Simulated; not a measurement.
The cobalt ion Co3+, 24 electrons, occupied as [Ne] 3s1 3p6 3d6 4s1 (not the ground configuration).

All-electron calculation, non-relativistic Kohn-Sham, SCAN, spin-unpolarised, spherical densities, point nucleus; meta-GGA in the generalised Kohn-Sham scheme. Program: a radial shooting solver on a logarithmic mesh with Libxc functionals.

Energy parts (Ry):
total: -2752.53413
kinetic: 2750.55227
electron-nucleus: -6476.56364
Hartree: 1088.07847
exchange-correlation: -114.60123

Orbitals (lengths in bohr, moments of r in powers of bohr; r(90%) holds 90 % of the orbital's charge):
1s: occ. 2; eigenvalue (Ry) -558.2510; r(90%) 0.101; <r^2> 0.004344
2s: occ. 2; eigenvalue (Ry) -69.47488; r(90%) 0.399; <r^2> 0.07859
2p: occ. 6; eigenvalue (Ry) -60.70790; r(90%) 0.369; <r^2> 0.06267
3s: occ. 1; eigenvalue (Ry) -11.14154; r(90%) 1.14; <r^2> 0.6770
3p: occ. 6; eigenvalue (Ry) -8.44256; r(90%) 1.21; <r^2> 0.7394
3d: occ. 6; eigenvalue (Ry) -3.99688; r(90%) 1.47; <r^2> 0.9727
4s: occ. 1; eigenvalue (Ry) -2.56171; r(90%) 3.09; <r^2> 5.136

The highest occupied level is 4s at -34.854 eV. Summed over all electrons, <r^2> = 16.63 bohr^2, which gives a Langevin (diamagnetic) susceptibility term of -13.2 x 10^-6 cm^3/mol. The density falls to 0.001 e/bohr^3 at r = 3.31 bohr.

Cost: the run behind this took 0.27 s on one thread (processor not recorded).
